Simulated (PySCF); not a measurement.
Cl$_{2}$Cu, doublet, at a GFN2-xTB geometry (such geometries of metal compounds can be far from the true shape). Base run: B3LYP/cc-pVDZ (PySCF).

Geometry (Å):
```xyz
3

Cu     0.0000     0.0000     0.0000
Cl     0.0000     0.0000    -2.0349
Cl     0.0000     0.0000     2.0349
```
Charge 0, spin multiplicity 2.
Orbitals are unrestricted.
All else is at PySCF's defaults.
Base energy -2561.11336 Eh.

Variants of this job, named by their change:

| change | ΔE vs base (kcal/mol) | <S^2> | SCF cycles | outcome |
|---|---|---|---|---|
| base | 0.000 | 0.754 | 12 | converged |
| charge = 2; multiplicity = 2; reference = restricted open-shell | 684.5 | 0.750 | 18 | converged |
| charge = 0; multiplicity = 6; reference = restricted open-shell | - | - | 23 | not converged |
| charge = 1; multiplicity = 3 | - | - | 13 | not converged |
| charge = 1; multiplicity = 1 | 270.9 | 0.000 | 13 | converged |
| reference = restricted open-shell | 0.89 | 0.750 | 13 | converged |
| charge = -1; multiplicity = 1 | -87.6 | 0.000 | 10 | converged |
| charge = 0; multiplicity = 6 | 316.6 | 8.756 | 20 | converged |
| charge = 2; multiplicity = 2 | 683.8 | 0.764 | 25 | converged |
| charge = 1; multiplicity = 3; reference = restricted open-shell | 252.7 | 2.000 | 14 | converged |
| charge = 0; multiplicity = 4 | 140.1 | 3.758 | 13 | converged |

Open shells are given as the SCF converged; they aren't shown to be the lowest states, and a large step between rows can be another state.

All states are at the same geometry, so the differences are vertical. Another spin state of an ion may lie lower. Anions depend strongly on diffuse functions, and one that lies above the neutral species isn't bound at this level. A row whose <S^2> is well above S(S+1) is a mixture of spin states.
